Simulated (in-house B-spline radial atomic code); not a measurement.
Inner levels of californium as electrons are removed. A shift is the extra binding of the orbital against the neutral atom ([Rn] 5f5/2(6) 5f7/2(4) 7s2). The density at the nucleus is averaged over the nuclear charge. Computed with a B-spline radial code for spherical atoms: Dirac-Hartree-Fock, jj configuration that fills j = l - 1/2 first, finite nuclei.

A number in brackets counts the electrons of a j subshell.

```tsv
ion	configuration	shift of 3s1/2 (eV)	shift of 3p3/2 (eV)	shift of 4f5/2 (eV)	radius of 3s1/2 (bohr)	radius of 3p3/2 (bohr)	radius of 4f5/2 (bohr)	Σ<r²> (bohr²)	change of density at nucleus (bohr⁻³)
Cf23+	[Xe] 4f14 5d3/2(4) 5d5/2(3)	556.12	555.43	542.35	0.13345	0.14463	0.30924	11.232	-2321.85
Cf24+	[Xe] 4f14 5d3/2(4) 5d5/2(2)	?	?	?	?	?	?	?	?
Cf25+	[Xe] 4f14 5d3/2(4) 5d5/2(1)	637.45	636.37	619.68	0.13342	0.14459	0.30825	9.9356	-1340.72
Cf26+	[Xe] 4f14 5d3/2(4)	679.14	677.85	659.22	0.13341	0.14457	0.30773	9.3171	-824.8
Cf27+	[Xe] 4f14 5d3/2(3)	722.36	720.92	699.75	0.1334	0.14455	0.3071	8.7395	-248.96
Cf28+	[Xe] 4f14 5d3/2(2)	766.26	764.67	740.84	0.13338	0.14453	0.30645	8.1789	344.24
Cf29+	[Xe] 4f14 5d3/2(1)	810.84	809.08	782.48	0.13336	0.1445	0.30579	7.6344	954.94
Cf30+	[Xe] 4f14	856.1	854.16	824.67	0.13335	0.14448	0.30512	7.1053	1582.91
Cf31+	[Kr] 4d10 4f14 5s2 5p1/2(2) 5p3/2(3)	902.81	900.49	868.79	0.13334	0.14447	0.30447	6.6257	2356.89
Cf32+	[Kr] 4d10 4f14 5s2 5p1/2(2) 5p3/2(2)	950.09	947.36	913.38	0.13332	0.14445	0.30381	6.1569	3147.44
Cf33+	[Kr] 4d10 4f14 5s2 5p1/2(2) 5p3/2(1)	?	?	?	?	?	?	?	?
Cf34+	[Kr] 4d10 4f14 5s2 5p1/2(2)	?	?	?	?	?	?	?	?
Cf35+	[Kr] 4d10 4f14 5s2 5p1/2(1)	1098.9	1095.19	1052.73	0.13327	0.14439	0.30154	4.875	3650.81
Cf36+	[Kr] 4d10 4f14 5s2	1152.12	1148.24	1102.02	0.13325	0.14436	0.30063	4.5079	2478.25
Cf37+	[Kr] 4d10 4f14 5s1	1205.46	1201.97	1152.4	0.13325	0.14433	0.29976	4.158	-11225
Cf38+	[Kr] 4d10 4f14	1259.32	1256.23	1203.21	0.13325	0.1443	0.29889	3.8149	-25311
Cf39+	[Kr] 4d10 4f5/2(6) 4f7/2(7)	1342.52	1338.41	1275.9	0.13321	0.14423	0.29613	3.6621	-24510.9
Cf40+	[Kr] 4d10 4f5/2(6) 4f7/2(6)	1427.12	1421.91	1349.65	0.13318	0.14415	0.29343	3.5145	-23680.5
Cf41+	[Kr] 4d10 4f5/2(6) 4f7/2(5)	1513.09	1506.74	1424.46	0.13314	0.14408	0.29079	3.3718	-22819.4
Cf42+	[Kr] 4d10 4f5/2(6) 4f7/2(4)	1600.42	1592.87	1500.33	0.13311	0.14399	0.28821	3.2339	-21928
```

**Question.** Fill in the row of Cf24+.

**Answer.** shift of 3s1/2 (eV): 596.44; shift of 3p3/2 (eV): 595.56; shift of 4f5/2 (eV): 580.72; radius of 3s1/2 (bohr): 0.13344; radius of 3p3/2 (bohr): 0.14461; radius of 4f5/2 (bohr): 0.30875; Σ<r²> (bohr²): 10.574; change of density at nucleus (bohr⁻³): -1839.83.

**Question.** Fill in the row of Cf33+.

**Answer.** shift of 3s1/2 (eV): 997.91; shift of 3p3/2 (eV): 994.78; shift of 4f5/2 (eV): 958.42; radius of 3s1/2 (bohr): 0.13331; radius of 3p3/2 (bohr): 0.14444; radius of 4f5/2 (bohr): 0.30313; Σ<r²> (bohr²): 5.6985; change of density at nucleus (bohr⁻³): 3954.83.

**Question.** Fill in the row of Cf34+.

**Answer.** shift of 3s1/2 (eV): 1046.28; shift of 3p3/2 (eV): 1042.72; shift of 4f5/2 (eV): 1003.93; radius of 3s1/2 (bohr): 0.1333; radius of 3p3/2 (bohr): 0.14443; radius of 4f5/2 (bohr): 0.30245; Σ<r²> (bohr²): 5.2503; change of density at nucleus (bohr⁻³): 4778.98.

Timing: 21 timed runs behind this took 0.56 to 2 s of wall time each (median 1.1 s), on one thread (processor not recorded).
